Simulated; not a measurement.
The numbers below are computed, except where a source is named.
Rf4+, configuration [Rn] 5f14. Code: a radial shooting solver on a logarithmic mesh with Libxc functionals. Model: scalar-relativistic Kohn-Sham, BLYP, spin-polarised, spherical densities, finite nucleus; Fermi nuclear charge, rms radius 5.95 fm (estimated from 0.836 A^(1/3) + 0.57 fm).

Normalised radial functions P(r) = r R(r), r in bohr:

```
   r/bohr * 6s, o 6p, + 5f (the largest magnitude, 1.12, reaches the edge; | marks zero, & curves that meet)
 0.001154                             &  *
 0.001539                             &  *
 0.002053                             &   *
  0.00276                             &   *
 0.003681                             +o  *
 0.004909                             +o  *
   0.0066                             + o*
 0.008803                             + &
  0.01174                             &  o
  0.01566                           * +   o
  0.02105                         *   +    o
  0.02808                       *     +    o
  0.03745                        *    |+ o
  0.05036                             & +
  0.06716                         o   |  + *
  0.08958                       o     |     + *
   0.1195                         o   |  *      +
   0.1606                      *      |  o          +
   0.2142                  *          |        o    +
   0.2858                            *|    o  +
   0.3842                      o+     |             *
   0.5124         +      o            |          *
   0.6834  +                 *      o |
   0.9115   *+                        |              o
    1.226    *      +                 |                       o
    1.635               *   +         |                   o
     2.18                        *+   |          o
    2.931                            &|   o
    3.909                             &o
```

6s: eigenvalue -115.77 eV, 5 radial nodes at r = 0.0121, 0.0514, 0.133, 0.290, 0.613 bohr, <r> = 1.14 bohr, 90 % of the charge inside 1.61 bohr. 6p: eigenvalue -71.338 eV, 4 radial nodes at r = 0.0504, 0.143, 0.322, 0.707 bohr, <r> = 1.43 bohr, 90 % of the charge inside 2.05 bohr. 5f: eigenvalue -56.034 eV, 1 radial node at r = 0.344 bohr, <r> = 0.931 bohr, 90 % of the charge inside 1.46 bohr.

The calculation behind this took 0.46 s of wall time on one thread (processor not recorded).
